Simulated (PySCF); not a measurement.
## Th(62+): ionisation energy

Th(62+) [Ar] 3d10 → Th(63+) [Ar] 3d9 [3d3/2^4 3d5/2^5, M_J = 5/2], as a difference of total energies. Computed with PySCF 2.14 in an even-tempered Gaussian basis (15 s from 20 bohr⁻², ratio 2.8; 13 p from 26 bohr⁻², ratio 2.8; 8 d from 26 bohr⁻², ratio 2.8; 3 f from 95 bohr⁻², ratio 3), with the two-component X2C-1e Hamiltonian. Correlated levels: [Ne] frozen; the 72 highest virtual spinors dropped. "Screened" scales the spin-orbit matrix elements by Boettger's factors to mimic the two-electron term; Breit and QED terms are absent.

```tsv
method	ionisation energy (eV)
GHF (spin-free)	7045.8
GMP2 (spin-free)	7047.1
GHF (screened spin-orbit)	6975.5
GMP2 (screened spin-orbit)	6976.9
```

Breit and QED terms and the two-electron picture change are absent.

The spin-free rows lack the spin-orbit shift.

For comparison: 6972 ± 15 eV (theoretical estimate listed by NIST; NIST Atomic Spectra Database, ionization energies).
